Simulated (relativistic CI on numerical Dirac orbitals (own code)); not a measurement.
**Calculated levels, Cf⁶³⁺**

Method of calculation: Dirac-Coulomb-Breit CI, separate exchange-only KLI orbitals for each configuration, model QED, unscaled Slater integrals (own radial code, finite nucleus).

CI space (outside the closed core [Ar] 3d10): 4s²4p⁵, 4s²4p⁴4d, 4s4p⁶, 4s²4p⁴4f, 4s4p⁵4d, 4s4p⁵4f, 4s²4p³4d4f, 4s4p⁴4d², 4p⁶4d, 4p⁶4f, 4s4p⁴4f², 4p⁵4d², 4p⁴4d³, 4p⁴4d²4f. Double excitations out of closed p, d and f shells are left out; levels of such configurations are missing from the list, as are those of other unlisted configurations, and high levels can miss mixing partners.

The lowest level is 4s²4p⁵ ²P°3/2, with 100 % of that term; Hund's rules for 4s²4p⁵ give ²P° with J = 3/2, in agreement.

```
No.  Configuration  Term     J   E (eV)    %  Landé g  Lifetime (s)      jj configuration (%)
  1         4s²4p⁵   ²P°   3/2    0.000  100    1.323                           4p3/2^3 (100)
  2       4s²4p⁴4d    ⁴D   3/2  235.519   34    1.181      1.13e-10       4p3/2^2 4d3/2 (100)
  3       4s²4p⁴4d    ⁴D   5/2  240.708   35    1.162      4.79e-11        4p3/2^2 4d3/2 (98)
  4       4s²4p⁴4d    ⁴P   1/2  241.087   51    1.750      1.11e-11        4p3/2^2 4d3/2 (99)
  5       4s²4p⁴4d    ²F   7/2  242.863   37    1.101      7.34e-03       4p3/2^2 4d3/2 (100)
  6       4s²4p⁴4d    ²D   3/2  256.912   66    0.824      8.77e-11        4p3/2^2 4d3/2 (99)
  7       4s²4p⁴4d    ²F   7/2  322.173   49    1.246      3.05e-07        4p3/2^2 4d5/2 (99)
  8       4s²4p⁴4d    ⁴F   9/2  323.908   67    1.252      3.26e-07       4p3/2^2 4d5/2 (100)
  9       4s²4p⁴4d    ²P   1/2  330.242   60    1.142      2.20e-12        4p3/2^2 4d5/2 (98)
 10       4s²4p⁴4d    ²D   5/2  343.818   55    1.206      1.07e-10       4p3/2^2 4d5/2 (100)
 11       4s²4p⁴4d    ²P   3/2  352.752   42    1.205      5.42e-13        4p3/2^2 4d5/2 (98)
 12       4s²4p⁴4d    ²D   5/2  358.284   61    1.188      3.94e-13        4p3/2^2 4d5/2 (97)
 13         4s²4p⁵   ²P°   1/2  431.176   99    0.650      9.20e-10        4p1/2 4p3/2^4 (99)
 14          4s4p⁶    ²S   1/2  607.513   87    1.987      1.74e-13                   4s (87)
 15       4s²4p⁴4f   ²F°   5/2  611.273   43    0.990      1.12e-12        4p3/2^2 4f5/2 (99)
 16       4s²4p⁴4f   ⁴D°   3/2  614.317   38    0.874      1.10e-12        4p3/2^2 4f5/2 (99)
 17       4s²4p⁴4f   ⁴F°   7/2  616.632   37    1.087      1.01e-12        4p3/2^2 4f5/2 (94)
 18       4s²4p⁴4f   ⁴D°   1/2  617.772   66    0.214      1.09e-12        4p3/2^2 4f5/2 (99)
 19       4s²4p⁴4f   ²G°   9/2  618.746   37    1.066      8.96e-13       4p3/2^2 4f5/2 (100)
 20       4s²4p⁴4f   ²F°   5/2  632.505   59    0.911      9.65e-13        4p3/2^2 4f5/2 (93)
 21       4s²4p⁴4f   ²G°   9/2  640.487   49    1.191      1.51e-12        4p3/2^2 4f7/2 (99)
 22       4s²4p⁴4f   ⁴G°  11/2  642.108   67    1.204      1.40e-12       4p3/2^2 4f7/2 (100)
 23       4s²4p⁴4f   ²D°   3/2  646.866   49    1.019      1.74e-12        4p3/2^2 4f7/2 (99)
 24       4s²4p⁴4f   ²F°   7/2  650.783   62    1.126      1.74e-12        4p3/2^2 4f7/2 (94)
 25       4s²4p⁴4f   ²D°   5/2  654.488   48    1.078      1.70e-12        4p3/2^2 4f7/2 (93)
 26       4s²4p⁴4d    ⁴D   1/2  659.026   80    0.184      6.44e-12  4p1/2 4p3/2^3 4d3/2 (98)
 27       4s²4p⁴4f   ²F°   7/2  660.808   61    1.143      1.48e-12       4p3/2^2 4f7/2 (100)
 28       4s²4p⁴4d    ⁴F   3/2  666.674   35    0.916      3.87e-11  4p1/2 4p3/2^3 4d3/2 (98)
 29       4s²4p⁴4d    ⁴F   5/2  671.617   49    0.977      3.98e-12  4p1/2 4p3/2^3 4d3/2 (99)
 30       4s²4p⁴4d    ²G   7/2  673.184   59    0.999      1.96e-09  4p1/2 4p3/2^3 4d3/2 (99)
 31       4s²4p⁴4d    ²D   5/2  698.123   45    1.123      7.76e-14  4p1/2 4p3/2^3 4d3/2 (99)
 32       4s²4p⁴4d    ²P   3/2  699.669   39    1.210      7.72e-14  4p1/2 4p3/2^3 4d3/2 (98)
 33       4s²4p⁴4d    ²P   1/2  701.592   32    1.741      4.92e-14  4p1/2 4p3/2^3 4d3/2 (90)
 34       4s²4p⁴4d    ⁴D   7/2  748.695   46    1.300      1.15e-09  4p1/2 4p3/2^3 4d5/2 (99)
 35       4s²4p⁴4d    ²P   3/2  754.303   50    1.298      6.25e-11  4p1/2 4p3/2^3 4d5/2 (99)
 36       4s²4p⁴4d    ²F   5/2  757.597   46    1.126      9.18e-10  4p1/2 4p3/2^3 4d5/2 (99)
 37       4s²4p⁴4d    ²G   9/2  758.144   67    1.173      1.32e-09  4p1/2 4p3/2^3 4d5/2 (99)
 38       4s²4p⁴4d    ²D   5/2  761.616   52    1.265      1.02e-10  4p1/2 4p3/2^3 4d5/2 (99)
 39       4s²4p⁴4d    ²F   7/2  767.765   73    1.144      1.41e-09  4p1/2 4p3/2^3 4d5/2 (99)
 40       4s²4p⁴4d    ²D   3/2  791.886   63    0.888      3.39e-13  4p1/2 4p3/2^3 4d5/2 (96)
 41       4s²4p⁴4d    ²P   1/2  797.594   63    1.136      2.56e-13  4p1/2 4p3/2^3 4d5/2 (95)
 42        4s4p⁵4d   ⁴P°   1/2  843.086   89    2.374      1.82e-13     4s 4p3/2^3 4d3/2 (99)
 43     4s²4p³4d4f    ⁴I   9/2  845.931   29    0.900                  4p3/2 4d3/2 4f5/2 (99)
 44     4s²4p³4d4f    ⁴H   7/2  848.479   32    0.867                  4p3/2 4d3/2 4f5/2 (99)
 45        4s4p⁵4d   ⁴P°   3/2  851.555   52    1.421      1.73e-13     4s 4p3/2^3 4d3/2 (98)
```

Energies count from the lowest computed level; ° marks odd parity; lifetimes are radiative, by E1, M1, E2, M2, E3 decay to levels of this space only; some are left blank where a channel outside the calculation adds to the decay or the decay crosses a small, uncertain gap. Filled j subshells are mostly left out of the jj labels.

The mean weight of the leading LS term, summed over parents, in these 45 levels is 55 %, and that of the leading jj configuration (from the same eigenvectors) 98 %, so jj coupling describes them better and the LS labels are nominal.

At this charge energies of transitions that change n are usually good to better than 1 %, and those within a shell (Δn = 0) to a few per cent.

LS names give the leading component of a level, which can be under half, so a name can repeat, a term be missing and a line seem to break the LS rules.

Time and hardware: the calculation behind this needed 1.6 s on one thread of Arm Neoverse V2. The host was shared with other jobs.
